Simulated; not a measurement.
A set of 12 reactions (substitution), with CCSD(T)/CBS values in kJ/mol:

```json
{"reaction": "`C[CH](C)[AlH][OH]` + `[O]=[Mo](=[O])([OH])[F]` → `C[O][Mo](=[O])(=[O])[F]` + `C[CH2][AlH][OH]`", "ΔE": "34.2"}
{"reaction": "`[SiH3]CC[SiH3]` + `C=CS` → `C=CSC[SiH3]` + `C[SiH3]`", "ΔE": "-11.6"}
{"reaction": "`[CH3][GaH2]` + `[OH][Sc]([F])[F]` → `C[O][Sc]([F])[F]` + `[GaH3]`", "ΔE": "87.9"}
{"reaction": "`B[CH2][SnH2][CH3]` + `OC(F)=[Se]` → `BCOC(F)=[Se]` + `[CH3][SnH3]`", "ΔE": "103.0"}
{"reaction": "`C=[C](N)[AlH2]` + NH₃ → `C=C(N)N` + `[AlH3]`", "ΔE": "42.6"}
{"reaction": "`CO/C=C/F` + NH₃ → `CO/C=C/N` + H–F", "ΔE": "-30.2"}
{"reaction": "`CC(F)OC=N` + H₂S → `N=CS` + `CC(O)F`", "ΔE": "8.3"}
{"reaction": "`OCC(F)(F)F` + HBr → `FC(F)(F)CBr` + H₂O", "ΔE": "-26.3"}
{"reaction": "`CC(C)I` + `[SH][SnH2][Cl]` → `C[S][SnH2][Cl]` + `CCI`", "ΔE": "21.6"}
{"reaction": "`BC(C)C` + `[NH2][Zr]([F])([F])[F]` → `CC(C)[NH][Zr]([F])([F])[F]` + BH₃", "ΔE": "47.7"}
{"reaction": "`C[Si](C)(Cl)Cl` + `[F][Mg][SH]` → `C[S][Mg][F]` + `C[SiH](Cl)Cl`", "ΔE": "87.6"}
{"reaction": "`[F][Ge]([F])([F])[c]1ccccc1` + H₂S → `Sc1ccccc1` + `[F][GeH]([F])[F]`", "ΔE": "51.3"}
```

Gas-phase electronic energies from the program, PBE0-D4/def2-TZVP geometries. CCSD(T)/CBS is the MP2 limit (def2-TZVPP, def2-QZVPP) plus CCSD(T) − MP2 in def2-TZVPP, frozen cores. This one scheme is used for every species. Double bonds are as drawn, so ΔE can hold a change between cis and trans. DFT in def2-TZVPP. B3LYP here is the variant with VWN-RPA as its local correlation; programs differ in this. Elements past krypton have def2 core potentials. For Br, Ga, Ge, I, Mg, Mo, Sc, Se, Sn, Zr outer-core shells are correlated without core-valence functions, which leaves a few kJ/mol of doubt a bond. Scalar relativity is left out up to krypton. Each species was taken in one conformer, which may not be the lowest.

(1) Give the mean, mean absolute and largest difference (level minus CCSD(T)/CBS, kJ/mol) for: B3LYP-D4, PBE, r2SCAN, PBE0, B3LYP, HF/def2-TZVPP, SCS-MP2/def2-TZVPP, CCSD/def2-TZVPP, CCSD(T)/def2-TZVPP, HF/def2-QZVPP, MP2/def2-QZVPP, SCS-MP2/def2-QZVPP, MP2/CBS(def2), CCSD/CBS(def2). (Best estimate.)

The largest T1 diagnostic in the set is 0.025, for `[O]=[Mo](=[O])([OH])[F]` (customary mark 0.02).

CCSD(T)/CBS is a level of theory with its own doubt, and the functionals carry their triple-zeta basis error, so these figures describe this set and don't rank the functionals.

Answers

(1) The calculation gave: 
```csv
level,mean,mean absolute,largest
B3LYP-D4,-2.7,6.3,-15.1
PBE,-2.1,8.0,17.7
r2SCAN,-0.7,6.0,10.7
PBE0,-1.2,6.4,15.4
B3LYP,-2.4,9.4,-17.0
HF/def2-TZVPP,-2.8,12.9,-32.6
SCS-MP2/def2-TZVPP,-1.8,2.7,-5.3
CCSD/def2-TZVPP,0.5,4.3,-9.0
CCSD(T)/def2-TZVPP,0.1,3.3,-5.6
HF/def2-QZVPP,-2.9,13.2,-32.3
MP2/def2-QZVPP,-0.4,4.0,8.0
SCS-MP2/def2-QZVPP,-1.9,1.9,-4.7
MP2/CBS(def2),-0.4,4.8,10.3
CCSD/CBS(def2),0.4,1.5,-3.5
```

Wall-clock times of runs on species here (2 to 16 atoms): PBE0-D4/def2-TZVPP single point (46 runs), 0.15 to 26 s each on 2 to 4 threads, plus one NVIDIA H100 GPU for 3 of the runs; CCSD(T)/def2-QZVPP single point (11 runs), 0.75 s to 5.6 min each on 2 to 4 threads, plus one NVIDIA H100 GPU for one of the runs; PBE0-D4/def2-TZVP relaxation (46 runs), 0.6 s to 2.1 min each on 2 to 4 threads, plus one NVIDIA H100 GPU for 3 of the runs; PBE0-D4/def2-TZVP vibrational analysis (38 runs), 0.8 s to 5.9 min each on 2 to 4 threads, plus one NVIDIA H100 GPU for 2 of the runs. They ran on various AMD EPYC, Arm Neoverse and Intel Xeon processors (where recorded). Some hosts and some GPUs were shared, so the times are rough. The program was a development build.
